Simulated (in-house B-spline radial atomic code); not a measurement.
**Md⁺: [Xe] 4f14 5d10 (5f5/2)6 (5f7/2)7 (5g9/2)1 6s2 (6p1/2)1 (6p3/2)4 7s1 (an excited or competing configuration)**

Method: Dirac-Hartree-Fock, average of the jj configuration, Fermi nucleus of rms radius 5.89206 fm. Calculated with a B-spline radial code for spherical atoms.

Screening seen three ways: the hydrogenic charge with the same mean radius, Z_r = [3n² - l(l+1)]/(2<r>), the one with the same energy, Z_e = n√(-2ε), and Slater's rules. Values are occupation-weighted means over j. An effective charge above Z reflects the relativistic contraction of the inner shells.

```
shell  electrons   ε (eV)  <r> (bohr)     Z_r     Z_e  Slater
   1s          2  -146690     0.01181  127.00  103.83  100.70
   2s          2   -28642     0.04864  123.36   91.76   96.85
   2p          6   -23583      0.0465  107.53   83.27   96.85
   3s          2  -7544.4      0.1273  106.09   70.64   89.75
   3p          6  -6130.3      0.1326   94.30   63.68   89.75
   3d         10  -4803.4      0.1232   85.21   56.37   79.85
   4s          2  -2083.3      0.2744   87.46   49.50   73.25
   4p          6  -1609.6      0.2966   77.54   43.51   73.25
   4d         10    -1112      0.3095   67.86   36.16   61.85
   4f         14  -650.66      0.2994   60.12   27.66   50.45
   5s          2  -510.73       0.561   66.85   30.63   43.35
   5p          6   -354.5      0.6306   57.88   25.52   43.35
   5d         10  -181.88      0.7352   46.93   18.28   29.85
   6s          2  -90.224       1.241   43.50   15.45   11.70
   6p          5  -48.515       1.571   33.73   11.33   11.70
   5f         13  -31.334       1.038   30.33    7.59   18.80
   7s          1  -17.902       3.207   22.92    8.03    3.05
   5g          1  -2.1783       13.73    2.00    2.00       -
```

The least bound orbital is 5g9/2 at -2.178 eV, and it is also the most diffuse (<r> = 13.73 bohr).

For the 1s electron the small component carries 15.9 % of the norm, the zero-frequency Breit interaction raises the level by 712.9 eV, self-energy by 518.4 eV, and vacuum polarisation lowers it by 149.9 eV.

Timing: the run behind this needed 3 s (wall time) on one thread (processor not recorded).
